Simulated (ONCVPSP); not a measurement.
## What the settings do to the ONCV potential of Am

Base potential:

ONCVPSP 4.0.1 input, shortened (lines: element, Z, core and valence counts, functional; n l f; lmax; l rc ep ncon nbas qcut; lloc lpopt rc5 dvloc0; l nproj debl; icmod fcfact rcfact), PBE, scalar-relativistic:

```
  Am 95.00   14    3        4      upf
    1    0    2.00
    2    0    2.00
    2    1    6.00
    3    0    2.00
    3    1    6.00
    3    2   10.00
    4    0    2.00
    4    1    6.00
    4    2   10.00
    4    3   14.00
    5    0    2.00
    5    1    6.00
    5    2   10.00
    6    0    2.00
    5    3    7.00
    6    1    6.00
    7    0    1.00
    3
    0    3.10    0.00    3    6    1.70
    1    1.60    0.00    4    8    6.00
    2    3.40    0.17    4    8    2.80
    3    1.60    0.00    3    8   10.00
    3    5    1.60    0.00
    0    2    2.60
    1    2    0.40
    2    2    2.90
    3    0    0.70
    3    2.00    1.35
```

In the p channel the program set the typed energies aside and used -1.073, 0.250 Ha. In the d channel the program set the typed energies aside and used -0.247, 2.653 Ha.

Cutoffs, loose and tight: the cutoffs (Ha) at which the residual kinetic energy of the hardest occupied pseudo-wave falls to 1 and 0.1 mHa per electron. They do not see the model core or the augmentation charge, which bear on the density cutoff. Test errors are all-electron minus pseudo excitation energies from the reference, over the configurations 5f7 6p6 7s2; 5f7 6p6 7s0; 5f6 6p6 7s0; 5f6 6p6 7s2. A dash means not determined; rows that change the core or the reference have their own tests. The largest error is taken over the tests solved by every variant that gives reliable tests at all: 5f6 6p6 7s2; 5f7 6p6 7s0; 5f7 6p6 7s2.

A true bound ghost makes a file unfit for plane-wave use even where its test errors are small: the radial tests pick states by their node count and pass the ghost by.

```tsv
change	outcome	cutoff, loose	cutoff, tight	bound ghosts	GHOST(+) flags above zero	largest test error (meV)
base	generated, projector energies reset by the program	41 Ha	45 Ha	s	s, p, d	-112
s: qcut 1.3; p: qcut 4.6; d: qcut 2.1; f: qcut 7.7	generated, projector energies reset by the program	58 Ha	149 Ha	s, p, d	s, d	-45
s: qcut 1.6; p: qcut 5.5; d: qcut 2.6; f: qcut 9.2	generated, projector energies reset by the program	37 Ha	49 Ha	s	s, p, d	-94
s: qcut 2; p: qcut 6.9; d: qcut 3.2; f: qcut 11.5	failed: ERROR pspot: first pseudo wave function has node, program will stop	–	–	–	–	–
s: qcut 2.1; p: qcut 7.4; d: qcut 3.5; f: qcut 12.4	failed: ERROR pspot: first pseudo wave function has node, program will stop	–	–	–	–	–
s: qcut 2.3; p: qcut 8.1; d: qcut 3.8; f: qcut 13.5	failed: ERROR pspot: first pseudo wave function has node, program will stop	–	–	–	–	–
s: qcut 2.5; p: qcut 8.8; d: qcut 4.1; f: qcut 14.6	failed: ERROR pspot: first pseudo wave function has node, program will stop	–	–	–	–	–
```

Problem. What comes out with this change to the base: s: qcut 1.1; p: qcut 3.8; d: qcut 1.8; f: qcut 6.3?

Solution. outcome: generated, projector energies reset by the program; bound ghosts: s, p; GHOST(+) flags above zero: s, d; largest test error (meV): -8.9.

Problem. What comes out with this change to the base: s: qcut 1.8; p: qcut 6.4; d: qcut 3; f: qcut 10.6?

Solution. outcome: generated, projector energies reset by the program; cutoff, loose: 43 Ha; cutoff, tight: 48 Ha; bound ghosts: s, d; GHOST(+) flags above zero: p; largest test error (meV): -121.

Problem. What comes out with this change to the base: s: qcut 1.5; p: qcut 5.2; d: qcut 2.4; f: qcut 8.7?

Solution. outcome: generated, projector energies reset by the program; cutoff, loose: 35 Ha; cutoff, tight: 68 Ha; bound ghosts: s, d; GHOST(+) flags above zero: s, p, d; largest test error (meV): -78.

Time and hardware: 10 timed runs behind this (4 unconverged or failed) lasted 0.45 to 4.7 s of wall time each (median 4.3 s), on one thread (processor not recorded).
